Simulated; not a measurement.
Family: H-ended C [110] rods of face-fused adamantane cages. Gas-phase values, no solvent. Each species was relaxed from one start; no search for lower structures was made at this level. Strings in code marks are SMILES. All members: neutral, multiplicity 1. Level: PBE-D3(BJ)/def2-SVP.  The ionisation energy is E(N − 1 electrons) − E(N electrons) at the parent's geometry.

| species | n (atoms other than H) | 1/n | vertical ionisation energy (Delta-SCF) (eV) |
|---|---|---|---|
| C46H52 rod of 10 cages | 46 | 0.0217 | withheld |
| C30H36 rod of 6 cages `C1C2CC3C4CC56CC78CC9CC%10C%11CC%12%13CC(C2)(C(C14)C5C%12C%107)C3C6C%13C8C%11C9` | 30 | 0.0333 | 7.34 |
| C22H28 rod of 4 cages `C1C2CC3C4CC56CC7CC8C9CC(C2)(C(C14)C85)C3C6C9C7` | 22 | 0.0455 | 7.76 |
| C18H24 rod of 3 cages `C1C2C3CC4CC2C2C5CC6CC(C15)C3C2(C4)C6` | 18 | 0.0556 | 8.05 |
| C14H20 rod of 2 cages `C1C2CC3C4CC5CC(C14)C(C2)C3C5` | 14 | 0.0714 | 8.44 |
| C10H16 rod of 1 cage `C1C2CC3CC1CC(C2)C3` | 10 | 0.1000 | 8.95 |

Fit vertical ionisation energy (Delta-SCF) = a + b·x to the 5 complete rows by least squares, with x = 1/n. Give a, b and the rms residual, and predict the withheld value.

Means of the 5 rows: x̄ = 0.06116, ȳ = 8.108 eV. Σ(x − x̄)² = 0.0026657 and Σ(x − x̄)(y − ȳ) = 0.063272, so b = 23.736 and a = ȳ − b·x̄ = 6.656 eV. The rms residual is 0.080 eV. At x = 0.0217 the line gives 7.17 eV, outside the range of the fitted rows. The run for C46H52 rod of 10 cages gave 6.86 eV, so the line is off by 0.31 eV, more than twice the rms residual.

Codes: unnamed code.
